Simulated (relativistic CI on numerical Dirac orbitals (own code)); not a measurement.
**Hyperfine structure of Ac85+, mass number 227**

Method of calculation: Dirac-Coulomb-Breit CI, separate exchange-only KLI orbitals for each configuration, model QED, unscaled Slater integrals (own radial code, finite nucleus).

Configurations in the expansion (outside the closed core 1s2): 2s2, 2s.2p, 2p2, 2p.3s, 2p.3p, 2s.3s, 2s.3p, 2s.3d, 2s.4s, 2s.4p, 2s.4d, 2s.4f, 3s2, 3s.3p, 3p2. Levels of other configurations are missing.

Nuclear spin I = 3/2, μ = 1.1 μN, Q = 1.74 b (tables of Stone and Pyykkö). The electronic factors are computed for point nuclear moments, without core polarisation or the Bohr-Weisskopf and QED corrections.

```tsv
Level	E (Ry)	A (GHz)	B (GHz)
2s.2p 3P°_1	21.00	30260	-251
2s.2p 3P°_2	276.13	12230	5720
2s.2p 1P°_1	284.72	-9847	3100
2p2 3P_1	303.38	-2351	2850
2p2 1D_2	304.63	4673	5520
2p2 3P_2	562.89	1169	172
2s.3s 3S_1	1255.19	29470	-2.39
2s.3p 3P°_1	1263.24	25080	0.341
```

Levels with J = 0, under 50 % of one LS term, or S terms without an open s electron are left out. Small factors come from cancelling terms and can be off by tens of per cent or more.

At this charge energies of transitions that change n are usually good to better than 1 %, and those within a shell (Δn = 0) to a few per cent.

(1) Give the hyperfine levels of 2s.2p 3P°_1 relative to its centre of gravity.

Answers

(1) With K = F(F + 1) − I(I + 1) − J(J + 1), E = AK/2 + B[¾K(K + 1) − I(I + 1)J(J + 1)]/[2I(2I − 1)J(2J − 1)]: F = 1/2: -75950, F = 3/2: -30000, F = 5/2: 45320 GHz.

LS names give the leading component of a level, which can be under half, so a name can repeat, a term be missing and a line seem to break the LS rules.

Time and hardware: the calculation behind this took 0.36 s on one thread (processor not recorded).
